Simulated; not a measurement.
All values below come from CAM-B3LYP-D3(BJ)/def2-SVP // PBE-D3(BJ)/def2-SVP. Isolated molecules, 0 K electronic values unless said otherwise. One relaxed conformer stands for a flexible species; it need not be the lowest.  In the def2 sets, heavy atoms carry core potentials.

Reference species: football cage [(HSn)11(n-butylSn)O14(OH)6]2+, six-coordinate site (charge +2, multiplicity 1).

The HOMO–LUMO gap is 7.41 eV, the HOMO is -13.80 eV and the LUMO is -6.39 eV.

Changed species: football cage [(HSn)11(isopropylSn)O14(OH)6]2+, six-coordinate site (Y = isopropyl; the reference has Y = n-butyl).

Task: Predict the effect on the HOMO–LUMO gap, HOMO and LUMO.

Result: the HOMO–LUMO gap decreases by 0.16 eV, to 7.25 eV; the HOMO goes up by 0.16 eV, to -13.64 eV; the LUMO stays essentially unchanged.
